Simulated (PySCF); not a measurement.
# Electron correlation in Ni (nickel, neutral)

[Ar] 3d7 4s2 4p1, one real determinant (an excited configuration). Computed with PySCF 2.14 in def2-TZVPPD (6s6p4d2f1g, 67 functions), with the non-relativistic Hamiltonian (point nucleus). Frozen: [Ne]; 18 electrons correlated.

```tsv
level	correlation energy (mhartree)
CCSD	-564.69
(T)	-29.67
CCSD(T)	-594.36
```

Diagnostics: T1 = 0.034, D1 = 0.1898, largest double amplitude 0.301.

The real determinant used has ⟨L²⟩ near 14 against 20 for a pure G term, so it mixes terms. T1 exceeds 0.03, a sign that the reference determinant is poor. A double-excitation amplitude exceeds 0.15, a sign of near-degeneracy.

Cost of the coupled-cluster step: of the order of 60 core-seconds, for 18 correlated electrons.

The reference is one real determinant that mixes LS terms of this configuration.

This basis was not built for core-valence correlation, so the inner-shell part is incomplete.
